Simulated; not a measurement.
Results of a calculation; reference values are marked as such.
Species: Ga II. Configuration: [Ar] 3d10 4s2.

Level of theory: Dirac Kohn-Sham, PBEsol, spin-unpolarised, spherical densities, finite nucleus; Fermi nuclear charge, rms radius 3.9973 fm (a radial shooting solver on a logarithmic mesh with Libxc functionals).

Energy parts (eV):
total: -52853.231
kinetic: 53897.545
electron-nucleus: -127330.286
Hartree: 22589.084
exchange-correlation: -2009.575

Orbitals (lengths in bohr, moments of r in powers of bohr; r(max) is where P^2 peaks):
[
 {"orbital": "1s1/2", "occ.": "2", "eigenvalue (eV)": "-10226.48", "<r^2>": "0.003182", "<r^4>": "0.00002605", "r(max)": "0.03180", "<1/r>": "31.28"},
 {"orbital": "2s1/2", "occ.": "2", "eigenvalue (eV)": "-1269.011", "<r^2>": "0.05599", "<r^4>": "0.005447", "r(max)": "0.1826", "<1/r>": "6.879"},
 {"orbital": "2p1/2", "occ.": "2", "eigenvalue (eV)": "-1124.662", "<r^2>": "0.04360", "<r^4>": "0.003851", "r(max)": "0.1445", "<1/r>": "6.841"},
 {"orbital": "2p3/2", "occ.": "4", "eigenvalue (eV)": "-1097.043", "<r^2>": "0.04511", "<r^4>": "0.004095", "r(max)": "0.1474", "<1/r>": "6.666"},
 {"orbital": "3s1/2", "occ.": "2", "eigenvalue (eV)": "-156.0392", "<r^2>": "0.4916", "<r^4>": "0.3930", "r(max)": "0.5649", "<1/r>": "2.191"},
 {"orbital": "3p1/2", "occ.": "2", "eigenvalue (eV)": "-109.4104", "<r^2>": "0.5336", "<r^4>": "0.5011", "r(max)": "0.5615", "<1/r>": "2.061"},
 {"orbital": "3p3/2", "occ.": "4", "eigenvalue (eV)": "-105.7831", "<r^2>": "0.5509", "<r^4>": "0.5346", "r(max)": "0.5698", "<1/r>": "2.019"},
 {"orbital": "3d3/2", "occ.": "4", "eigenvalue (eV)": "-27.7323", "<r^2>": "0.8452", "<r^4>": "1.889", "r(max)": "0.5310", "<1/r>": "1.658"},
 {"orbital": "3d5/2", "occ.": "6", "eigenvalue (eV)": "-27.2696", "<r^2>": "0.8589", "<r^4>": "1.955", "r(max)": "0.5339", "<1/r>": "1.646"},
 {"orbital": "4s1/2", "occ.": "2", "eigenvalue (eV)": "-16.3609", "<r^2>": "5.613", "<r^4>": "51.61", "r(max)": "1.849", "<1/r>": "0.5897"},
 {"orbital": "4p1/2", "occ.": "0", "eigenvalue (eV)": "-9.1688", "<r^2>": "9.211", "<r^4>": "146.4", "r(max)": "2.283", "<1/r>": "0.4576"},
 {"orbital": "4p3/2", "occ.": "0", "eigenvalue (eV)": "-8.9949", "<r^2>": "9.469", "<r^4>": "154.4", "r(max)": "2.318", "<1/r>": "0.4505"}
]

The highest occupied level is 4s1/2 at -16.361 eV. Summed over all electrons, <r^2> = 24.40 bohr^2, which gives a Langevin (diamagnetic) susceptibility term of -19.3 x 10^-6 cm^3/mol. The density falls to 0.001 e/bohr^3 at r = 3.73 bohr. For comparison, the ionisation energy in NIST's Atomic Spectra Database is 20.515 eV (measured). In exact Kohn-Sham theory the highest level is minus the ionisation energy, but local and semilocal functionals leave it too shallow, through self-interaction and a potential that decays too fast; potentials with the right tail come closer. The electron density at the nucleus is 2.82e+04 e/bohr^3.

The run behind this took 0.1 s of wall time on one thread (processor not recorded).
